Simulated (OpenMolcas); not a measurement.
Th2+.

- Program: OpenMolcas
- Method: RASSCF
- Basis: ANO-RCC-VTZP [9s8p6d4f2g1h]
- Scalar Hamiltonian: DKH2, point nucleus
- Active space: 2 electrons in 12 orbitals (RAS2 5f; RAS3 6d, at most 1 electron)
- State averaging: 2S+1 = 3 odd, 35 roots; 2S+1 = 1 odd, 35 roots; 2S+1 = 3 even, 21 roots; 2S+1 = 1 even, 28 roots
- Spin-orbit coupling: RASSI with atomic mean-field integrals over the reference wave functions, term energies averaged over their components

Levels without dynamic correlation, in cm⁻¹ above 5f 6d ³F°₂:

| Level | E |
| --- | --- |
| 5f 6d ³H°₆ | 4099 |
| 5f 6d ¹D°₂ [66 %] | 7166 |
| 5f 6d ³G°₃ | 8281 |
| 5f 6d ³D°₁ | 11299 |
| 5f 6d ³P°₁ | 14726 |
| 5f 6d ¹F°₃ [65 %] | 16965 |

On this reference, SS-RASPT2, IPEA 0.25 Eh, imaginary shift 0.1 Eh (closed shells correlated: 6s 6p) puts 5f 6d ³H°₆ at 6530 cm⁻¹.

Task: Estimate the other levels at that method by one scale factor, and say how well it serves.

Result: The factor is 6530 / 4099 = 1.593. Scaled values beside those that SS-RASPT2 gives:
```
            Level  Scaled  SS-RASPT2  Miss (%)
5f 6d ¹D°₂ [66 %]   11415       5100    +123.8
       5f 6d ³G°₃   13192       5580    +136.4
       5f 6d ³D°₁   17999       8540    +110.8
       5f 6d ³P°₁   23459      12280     +91.0
5f 6d ¹F°₃ [65 %]   27025      14300     +89.0
```
For these levels the scaled values miss SS-RASPT2 by up to 136.4 %, as correlation changes each term by its own factor, spin-orbit parts do not scale and CASPT2 has its own spread within terms. This holds within one configuration; levels of others move differently, and the target method has errors of its own against measurement.

CASPT2 does not keep the components of a term degenerate, so their means are used; among the terms shown or strongly mixed into the levels shown the widest spread is 870 cm-1 (5f 6d ¹F°, SS-RASPT2). Over all roots computed the reference weight is 0.88 to 0.94 in SS-RASPT2; the roots of lowest weight are the least certain, and an intruder state may touch them. Without dynamic correlation excited terms often stand tens of per cent too high (terms of higher spin than the ground term too low), and those without a measured partner can miss by more than the paired ones (holds for RASSCF). Without dynamic correlation the f → d energies are rough (holds for RASSCF). The CASPT2 spread within a term exceeds the gap to the next term for 5f 6d ³F° and 5f 6d ³H°, 5f 6d ³P° and 5f 6d ¹F°, so the order of their levels is uncertain, and so are names and mixing where such terms share a J (holds for SS-RASPT2). Levels of configurations outside the active space are missing.

A share in square brackets marks a mixed level and gives the weight of the term that names it, the lowest over the columns. ° marks odd parity.

Of two timed runs behind this, the shorter took 37 s of wall time and the longer 12 min, on one thread of Arm Neoverse V2. Launch command: `OMP_NUM_THREADS=1 MOLCAS_MEM=2252 MOLCAS_PROJECT=a pymolcas a.inp > a.log`. The hosts were shared with other jobs.
